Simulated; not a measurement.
Species: Db I. Configuration: [Rn] 5f14 6d3 7s2. All-electron calculation, Dirac Kohn-Sham, PBE, spin-unpolarised, spherical densities, point nucleus; open shells fill j = l - 1/2 first. Program: a radial shooting solver on a logarithmic mesh with Libxc functionals.

Normalised radial functions P(r) = r R(r) (large component), r in bohr:

```
   r/bohr * 6s1/2, o 5f5/2, + 6d5/2 (the largest magnitude, 1.16, reaches the edge; | marks zero, & curves that meet)
 0.002325                             &   *
 0.003201                             &   *
 0.004373                             &   *
 0.006023                             &  *
 0.008294                             & *
  0.01133                             &
   0.0156                           * &
  0.02132                        *    o+
  0.02936                       *     o+
  0.04043                          *  |o+
  0.05523                             | &+
  0.07606                             |  + o *
   0.1047                             | +   *  o
   0.1431                          * +|            o
   0.1971                  *      +   |              o
   0.2692                          &  |        o
   0.3708                        o    | +          *
   0.5106         o                   |     +    *
   0.6975  o               *          |   +
   0.9606   *  o                  +   |
    1.312       *       o  +          |
    1.807              +     * o      |
    2.489               +           & |
      3.4                   +        o*
    4.682                       +     &
    6.448                          +  &
    8.809                            +&
```

6s1/2: eigenvalue -82.850 eV, 5 radial nodes at r = 0.0118, 0.0505, 0.131, 0.285, 0.602 bohr, <r> = 1.11 bohr, 90 % of the charge inside 1.58 bohr. 5f5/2: eigenvalue -24.003 eV, 1 radial node at r = 0.335 bohr, <r> = 0.890 bohr, 90 % of the charge inside 1.39 bohr. 6d5/2 (empty): eigenvalue -2.123 eV, 3 radial nodes at r = 0.132, 0.341, 0.836 bohr, <r> = 2.78 bohr, 90 % of the charge inside 4.55 bohr.

The run behind this took 0.32 s of wall time on one thread (processor not recorded).
